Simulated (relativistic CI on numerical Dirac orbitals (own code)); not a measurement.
## What each ingredient does to the levels of Fr⁵³⁺

Base calculation: Dirac-Coulomb-Breit CI, separate exchange-only KLI orbitals for each configuration, QED by a radiative potential, unscaled Slater integrals.

CI space (outside the closed core [Ar] 3d10): 4s2.4p4, 4s.4p5, 4s2.4p3.4d, 4p6, 4s2.4p3.4f, 4s.4p4.4d, 4s.4p4.4f, 4s2.4p2.4d.4f, 4p5.4d, 4s.4p3.4d2, 4p5.4f, 4s.4p3.4f2, 4p4.4d.4f, 4s2.4p3.5s, 4s2.4p2.4f.5s, 4s2.4p3.5p, 4p5.5s, 4s.4p3.4d.5s, 4s2.4p3.5d, 4s.4p4.5s, 4s2.4p3.5f, 4s.4p4.5p, 4s2.4p3.5g, 4p4.4f.5s, 4s.4p4.5d, 4s.4p4.5f, 4s2.4p3.6s, 4s2.4p2.4d2, 4s2.4p.4d3, 4s2.4p.4d2.4f, 4s.4p2.4d3, 4s.4p2.4d2.4f, 4s2.4p.4d2.5s, 4s2.4p2.4f2, 4s2.4p.4d.4f2, 4s2.4p.4f3, 4s.4p2.4d.4f2, 4s.4p2.4f3, 4s2.4p.4f2.5s, 4s2.4p2.5s2, 4s2.4p.4d.5s2, 4s2.4p.4f.5s2, 4s.4p2.4d.5s2, 4s.4p2.4f.5s2. Double excitations out of closed p, d and f shells are left out; levels of such configurations are missing from the list, as are those of other unlisted configurations, and high levels can miss mixing partners. These lack a partner that the ground configuration has and come out too high: 4s2.4p3.5p, 4s2.4p3.5d, 4s.4p4.5s, 4s2.4p3.5f, 4s.4p4.5p.

The lowest level and the first level of each name with at least 55 % of one term (blank where a level has no safe partner in the second run):

| Level | Base (eV) | Shift (eV) |
| --- | --- | --- |
| 4s2.4p4 3P_2 | 0.000 | 0.000 |
| 4s2.4p4 1S_0 | 11.467 | 0.000 |
| 4s2.4p3.4d 3P°_0 | 204.027 | -0.027 |
| 4s2.4p4 3P_1 | 223.053 | +0.002 |
| 4s2.4p4 1D_2 | 228.661 | +0.002 |
| 4s.4p5 3P°_2 | 361.642 | +0.032 |
| 4s2.4p2.4d2 3P_0 | 419.269 | -0.017 |
| 4s2.4p4 3P_0 | 456.158 | +0.005 |
| 4s2.4p3.4d 3G°_5 | 474.154 | -0.034 |
| 4s2.4p3.4f 3D_1 | 491.051 | -0.203 |
| 4s.4p4.4d 3D_1 | 572.733 | +0.009 |
| 4s.4p4.4d 3P_0 | 578.758 | +0.008 |

At this charge energies of transitions that change n are usually good to better than 1 %, and those within a shell (Δn = 0) to a few per cent.

Problem. One thing was changed in a second run, which moved the levels as shown. Which?
A. Breit term removed
B. one mean potential for all configurations
C. QED terms removed
D. valence Slater integrals scaled by 0.9
E. configuration mixing switched off

Solution. B. One mean potential for all configurations. One potential for all configurations removes the relaxation of the orbitals, which moves whole configurations and changes the integrals a little.

LS names give the leading component of a level, which can be under half, so a name can repeat, a term be missing and a line seem to break the LS rules.

Of two timed runs behind this, the shorter needed 38 s of wall time and the longer 40 s, on one thread of Arm Neoverse N1. The hosts were shared, so the times are rough.
